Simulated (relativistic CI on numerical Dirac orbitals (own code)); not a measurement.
**Electric-dipole transitions in Og CII**

Method of calculation: Dirac-Coulomb-Breit CI, orbitals from a KLI potential per configuration, model QED (radiative potential, 1s self-energy scaled to tabulated hydrogen-like ionisation energies up to Z = 110 and extrapolated), unscaled Slater integrals (own radial code, finite nucleus).

Configuration list (outside the closed core [Ne]): 3s²3p⁵, 3s²3p⁴3d, 3s3p⁶, 3s3p⁵3d, 3s3p⁴3d², 3p⁶3d, 3s²3p⁴4s, 3s²3p³3d4p, 3s²3p⁴4p, 3s3p⁴3d4s, 3s²3p⁴4d, 3s²3p⁴4f, 3p⁶4s, 3s3p⁵4s, 3p⁶4p, 3s3p⁵4p, 3s²3p⁴5s, 3s²3p³4s4p, 3s²3p⁴5p, 3s3p⁵4d, 3p⁵3d4p, 3s3p⁵4f, 3s²3p⁴5d, 3s²3p⁴5f, 3s²3p⁴5g, 3s3p⁴4s², 3s²3p⁴6s, 3s²3p⁴6p, 3s²3p³3d², 3s²3p²3d³, 3s3p³3d³, 3s²3p²3d²4s, 3s²3p²3d²4p, 3s²3p²3d²4d, 3p⁵3d², 3p⁴3d³, 3p⁴3d²4s, 3p⁴3d²4p, 3p⁴3d²4d, 3s²3p³3d4s, 3s3p³3d²4s, 3s²3p²3d4s², 3s²3p²3d4s4p, 3s²3p²3d4s4d, 3s²3p³4s², 3s3p³3d4s², 3s²3p²4s²4p, 3s²3p²4s²4d, 3p⁵3d4s, 3p⁴3d4s², 3p⁴3d4s4p, 3p⁴3d4s4d, 3s²3p³4p², 3s²3p²3d4p², 3s3p³3d4p², 3s²3p²4s4p², 3s²3p²4p³, 3s²3p²4p²4d. Double excitations out of closed p, d and f shells are left out; levels of such configurations are missing from the list, as are those of other unlisted configurations, and high levels can miss mixing partners. These lack a partner that the ground configuration has and come out too high: 3s²3p⁴4f, 3s3p⁵4p, 3s²3p⁴5s, 3s²3p⁴5p, 3s3p⁵4d.

| λ vac (Å) | Lower | Upper | A (s⁻¹) | gf | Branching (%) |
| --- | --- | --- | --- | --- | --- |
| 1.9766 | 3s²3p⁴3d ²F7/2 [4] | 3s²3p³3d4s ²F°5/2 [361] | 3.36e+14 | 1.18e+00 | 48.5 |
| 1.9771 | 3s²3p⁴3d ⁴D5/2 [3] | 3s²3p³3d4s ²D°3/2 [360] | 4.01e+14 | 9.40e-01 | 77.5 |
| 1.9784 | 3s²3p⁵ ²P°3/2 [1] | 3s²3p⁴4s ²P3/2 [270] | 6.04e+14 | 1.42e+00 | 99.8 |
| 1.9787 | 3s²3p⁴3d ²F7/2 [4] | 3s²3p³3d4s ²F°7/2 [356] | 2.60e+14 | 1.22e+00 | 85.4 |
| 2.6885 | 3s²3p³3d² ²F°5/2 [9] | 3s²3p²3d³ ²D3/2 [122] | 4.11e+14 | 1.78e+00 | 45.0 |
| 2.6967 | 3s²3p³3d² ²G°7/2 [8] | 3s²3p²3d³ ²F5/2 [119] | 5.97e+14 | 3.91e+00 | 71.4 |
| 2.6980 | 3s²3p³3d² ⁴G°9/2 [19] | 3s²3p²3d³ ⁴D7/2 [245] | 2.97e+14 | 2.59e+00 | 47.9 |
| 2.7024 | 3s²3p³3d² ⁴F°7/2 [20] | 3s²3p²3d³ ⁴D5/2 [246] | 3.92e+14 | 2.58e+00 | 59.4 |
| 2.7053 | 3s²3p³3d² ²G°9/2 [29] | 3s²3p²3d³ ²F7/2 [258] | 5.99e+14 | 5.26e+00 | 79.0 |
| 2.7055 | 3s²3p³3d² ²H°11/2 [21] | 3s²3p²3d³ ²G9/2 [250] | 5.83e+14 | 6.40e+00 | 93.4 |
| 2.7076 | 3s²3p³3d² ²F°7/2 [26] | 3s²3p²3d³ ²D5/2 [252] | 4.78e+14 | 3.15e+00 | 62.0 |
| 2.7079 | 3s²3p⁴3d ²F7/2 [4] | 3s²3p³3d² ²D°5/2 [88] | 6.20e+14 | 4.09e+00 | 81.1 |
| 2.7091 | 3s²3p⁴3d ²D3/2 [2] | 3s²3p³3d² ⁴P°1/2 [86] | 6.50e+14 | 1.43e+00 | 90.4 |
| 2.7116 | 3s²3p³3d² ⁴G°9/2 [19] | 3s²3p²3d³ ²G9/2 [242] | 2.40e+14 | 2.65e+00 | 52.9 |
| 2.7116 | 3s²3p⁴3d ⁴D5/2 [3] | 3s²3p³3d² ⁴D°3/2 [87] | 4.98e+14 | 2.19e+00 | 80.1 |
| 2.7117 | 3s²3p⁴3d ⁴F9/2 [13] | 3s²3p³3d² ⁴D°7/2 [161] | 5.81e+14 | 5.12e+00 | 98.7 |
| 2.7130 | 3s²3p³3d² ²F°7/2 [26] | 3s²3p²3d³ ²F7/2 [249] | 4.17e+14 | 3.68e+00 | 61.9 |
| 2.7139 | 3s²3p⁴3d ²D3/2 [6] | 3s²3p³3d² ²D°3/2 [90] | 6.40e+14 | 2.83e+00 | 83.5 |
| 2.7148 | 3s²3p³3d² ²G°9/2 [29] | 3s²3p²3d³ ²G9/2 [255] | 5.14e+14 | 5.68e+00 | 74.7 |
| 2.7164 | 3s²3p⁴3d ²D5/2 [17] | 3s²3p³3d² ²P°3/2 [172] | 5.71e+14 | 2.53e+00 | 84.4 |
| 2.7167 | 3s²3p⁴3d ²F7/2 [12] | 3s²3p³3d² ⁴P°5/2 [159] | 5.28e+14 | 3.51e+00 | 98.5 |
| 2.7175 | 3s²3p³3d² ²H°11/2 [21] | 3s²3p²3d³ ²H11/2 [244] | 6.58e+14 | 8.74e+00 | 86.8 |
| 2.7187 | 3s²3p³3d² ²P°3/2 [11] | 3s²3p²3d³ ²D3/2 [122] | 4.61e+14 | 2.04e+00 | 50.6 |
| 2.7198 | 3s²3p⁵ ²P°3/2 [1] | 3s²3p⁴3d ²P1/2 [69] | 7.26e+14 | 1.61e+00 | 99.9 |
| 2.7205 | 3s²3p⁴3d ²F7/2 [4] | 3s²3p³3d² ²F°7/2 [85] | 5.13e+14 | 4.56e+00 | 89.0 |
| 2.7221 | 3s²3p⁴3d ⁴D5/2 [3] | 3s²3p³3d² ²D°5/2 [84] | 2.56e+14 | 1.71e+00 | 73.4 |
| 2.7260 | 3s²3p⁴3d ⁴F9/2 [13] | 3s²3p³3d² ²G°9/2 [156] | 2.57e+14 | 2.87e+00 | 72.2 |
| 2.7263 | 3s²3p⁴3d ²F7/2 [12] | 3s²3p³3d² ²F°7/2 [155] | 3.40e+14 | 3.03e+00 | 98.4 |
| 2.7269 | 3s²3p⁴3d ²D5/2 [17] | 3s²3p³3d² ²F°7/2 [169] | 3.93e+14 | 3.50e+00 | 79.9 |
| 2.7301 | 3s²3p⁴3d ²D5/2 [15] | 3s²3p³3d² ²F°7/2 [163] | 3.41e+14 | 3.05e+00 | 90.9 |
| 2.7308 | 3s²3p⁴3d ²D5/2 [15] | 3s²3p³3d² ²F°5/2 [162] | 3.55e+14 | 2.38e+00 | 81.0 |
| 2.7313 | 3s²3p³3d² ⁴G°11/2 [40] | 3s²3p²3d³ ⁴H13/2 [395] | 3.43e+14 | 5.37e+00 | 98.9 |
| 2.7320 | 3s²3p⁵ ²P°3/2 [1] | 3s²3p⁴3d ²D3/2 [68] | 3.16e+14 | 1.41e+00 | 99.7 |
| 2.7356 | 3s²3p⁴3d ⁴F9/2 [13] | 3s²3p³3d² ²H°11/2 [150] | 2.95e+14 | 3.97e+00 | 99.8 |
| 2.7372 | 3s²3p⁵ ²P°3/2 [1] | 3s²3p⁴3d ²D5/2 [67] | 3.09e+14 | 2.08e+00 | 99.7 |
| 2.7409 | 3s²3p³3d² ²G°7/2 [8] | 3s²3p²3d³ ²G7/2 [115] | 4.76e+14 | 4.29e+00 | 98.8 |
| 2.7455 | 3s²3p³3d² ²F°5/2 [9] | 3s²3p²3d³ ⁴F5/2 [113] | 2.93e+14 | 1.98e+00 | 82.2 |
| 2.7787 | 3s²3p⁴3d ⁴D5/2 [3] | 3s²3p³3d² ⁴H°7/2 [78] | 1.14e+14 | 1.05e+00 | 81.5 |
| 2.7982 | 3s²3p³3d² ²G°7/2 [8] | 3s3p⁴3d² ²G7/2 [107] | 1.88e+14 | 1.76e+00 | 53.4 |
| 2.7986 | 3s²3p³3d² ²F°5/2 [9] | 3s3p⁴3d² ²G7/2 [107] | 1.63e+14 | 1.53e+00 | 46.4 |
| 2.8019 | 3s²3p²3d³ ⁴F3/2 [18] | 3s3p³3d³ ²F°5/2 [176] | 3.53e+14 | 2.49e+00 | 99.6 |
| 2.8122 | 3s²3p²3d³ ²H9/2 [36] | 3s3p³3d³ ²H°11/2 [319] | 3.34e+14 | 4.76e+00 | 98.7 |
| 10.411 | 3s²3p⁴3d ²F7/2 [4] | 3s²3p³3d² ²G°9/2 [29] | 9.18e+12 | 1.49e+00 | 99.6 |
| 10.427 | 3s²3p⁵ ²P°3/2 [1] | 3s²3p⁴3d ²D5/2 [17] | 1.07e+13 | 1.05e+00 | 100.0 |
| 10.476 | 3s²3p⁴3d ⁴D5/2 [3] | 3s²3p³3d² ²G°7/2 [27] | 8.15e+12 | 1.07e+00 | 94.0 |

Terms are leading LS components. Brackets give the number of a level in order of energy, since labels repeat. The list gives strong lines, with weight on those to low levels, without lines whose two gauges differ by over a factor of 2.5, among the lowest 400 of 10106 levels, so that lines to higher ones, which can be the strongest, are missing. Levels whose partners in the same complex of configurations lie outside the list can be far off, and so can their lines. Rates are taken at the computed energies, electric ones in the length gauge.

At this charge energies of transitions that change n are usually good to better than 1 %, and those within a shell (Δn = 0) to a few per cent.

LS names give the leading component of a level, which can be under half, so a name can repeat, a term be missing and a line seem to break the LS rules.

Run time: the run behind this needed 19 s of wall time on one thread of Intel Xeon Platinum 8259CL (Skylake/Cascade Lake). The host was shared with other jobs, which can slow a run.
